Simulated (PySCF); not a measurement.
# SiGeH4OF2

SiGeH4OF2 is a small molecule, neutral, singlet. The structure, one conformer, was relaxed in the gas phase by PBE0-D3(BJ)/def2-SVP. No frequency run checks that it is a minimum.

SMILES: [OH][Ge]([F])([F])[SiH3]

| atom | x (Å) | y (Å) | z (Å) |
| --- | --- | --- | --- |
| Ge1 | -0.635 | 0.244 | -0.444 |
| Si2 | 1.059 | -0.936 | 0.733 |
| F3 | -2.245 | -0.129 | 0.083 |
| F4 | -0.703 | -0.172 | -2.127 |
| O5 | -0.439 | 1.983 | -0.331 |
| H6 | 0.419 | -1.602 | 1.902 |
| H7 | 2.081 | 0.054 | 1.169 |
| H8 | 1.641 | -1.939 | -0.202 |
| H9 | -1.133 | 2.474 | -0.791 |

Shieldings: GIAO PBE0/pcSseg-2. Shifts are against computed references at the same level: H TMS (σ 31.24 ppm), Si TMS (σ 341.3 ppm). Core levels by delta-SCF with SCAN, pcX-2 on the ionised atom and pcseg-1 elsewhere, spin-free X2C (2p3/2 is the spin-free 2p value less a third of a first-order spin-orbit splitting); from the vacuum level, for chosen atoms.

Question: Give the NMR and core-level values of the distinct atoms.

Answer: 
```csv
atoms,bonded to,σ (ppm),δ (ppm),core level (eV)
Ge1,2 F + 1 O + 1 Si,1340.5,-,-
Si2,1 Ge + 3 H,445.5,-104.2,2p3/2 107.80
F3,1 Ge,305.8,-,1s 691.52
F4,1 Ge,304.1,-,1s 691.51
O5,1 Ge + 1 H,256.1,-,1s 538.74
H6 H7 H8,1 Si,27.32,3.93,-
H9,1 O,29.21,2.03,-
```

Values are those of this one static structure, with the three H of a rotating XH3 group averaged; atoms that internal rotation interchanges would show their mean in an NMR spectrum.

Question: By CAM-B3LYP/def2-SVPD (TDDFT singlets, Tamm-Dancoff triplets, ionisation by delta-SCF), where does absorption start, and what does vertical ionisation take?

Answer: The lowest singlet lies at 7.80 eV (f 0.012), the strongest of the first 6 at 8.16 eV (f 0.420), the lowest triplet at 6.89 eV; vertical ionisation takes 11.87 eV.

Shieldings and excitations lack spin-orbit coupling, which matters at and next to atoms heavier than Zn.

The 3 runs behind this took 3.2 min in all, one thread each of Intel Xeon Platinum 8259CL on a shared host, launched as `OMP_NUM_THREADS=1 python cluster_run.py task.json out`.
